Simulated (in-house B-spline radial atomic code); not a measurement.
# Solving the quasi-particle equation for 7s up of Rf IV (Rf3+)

Configuration [Rn] 5f14 7s1, highest spin, start Hartree-Fock; correlation leaves out the deepest shell. Computed with a B-spline radial code for spherical atoms: all electrons, scalar-relativistic (spin-free one-electron X2C), finite nucleus, each spin shell either full or empty, empty states to l = 9 with an (l + 1/2)⁻⁴ tail; G0W0 by contour deformation at full frequency.

RPA overbinds a lone outer s electron by self-correlation, and G0W0 tends to as well.

At the mean-field level ε = -30.606 eV the matrix elements are Σx = -12.656 eV, v_xc = -12.656 eV and Σc(ε) = -1.43 eV, and the slope of the correlation self-energy is dΣc/dω = -0.0259. The quasi-particle energy solves E = ε + Σx − v_xc + Σc(E).

Problem. What does the linearised equation give?

Solution. Z = 1/(1 − dΣc/dω) = 1/1.0259 = 0.9748. The first-order shift is Σx − v_xc + Σc(ε) = -12.656 − (-12.656) + (-1.43) = -1.430 eV, so E ≈ ε + Z × shift = -30.606 + 0.9748 × (-1.430) = -32.000 eV.

Problem. How does that compare with the full solution and with static screening?

Solution. Solving the equation at full frequency dependence gives E = -32.001 eV, where Σc = -1.395 eV and the weight is 0.976; the linearised value is off by 1 meV. Leaving Z out would give -32.036 eV. Static COHSEX puts -2.448 eV in place of Σc and gives -33.054 eV, 1.05 eV deeper.

Cost: the calculation behind this took 21 s of wall time on one thread of Arm Neoverse V1. The host was shared with other jobs, which can slow a run.
